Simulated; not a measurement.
Results at the PBE0-D4/def2-TZVP geometry: HOMO energy (ωB97M-V/def2-TZVPP) -11.59 eV; HOMO energy (PBE0/def2-TZVPP) -9.21 eV; size of the dipole moment (PBE/def2-TZVPP) 4.10 D.

Each molecule was computed in one conformer, which needn't be the lowest.

Q: Which molecule gave them?
A. `C[O][Ti]([OH])([F])[F]`
B. `[NH2][Ti]([NH2])([NH2])[NH2]`
C. `CC[O][Ti]([Cl])([O]CC)[O]CC`
D. `[SiH3][O][Ti]([O][SiH3])([O][SiH3])[O][SiH3]`

A: A. The others give `[SiH3][O][Ti]([O][SiH3])([O][SiH3])[O][SiH3]`: -10.98, -8.69, 0.00; `CC[O][Ti]([Cl])([O]CC)[O]CC`: -10.29, -8.01, 4.92; `[NH2][Ti]([NH2])([NH2])[NH2]`: -9.21, -6.82, 0.01.

Wall-clock time of a run on species here: PBE0-D4/def2-TZVP vibrational analysis, 78 s. It ran on one NVIDIA H100 GPU, with 2 threads of AMD EPYC 7R13. Shared host and GPU; development build.
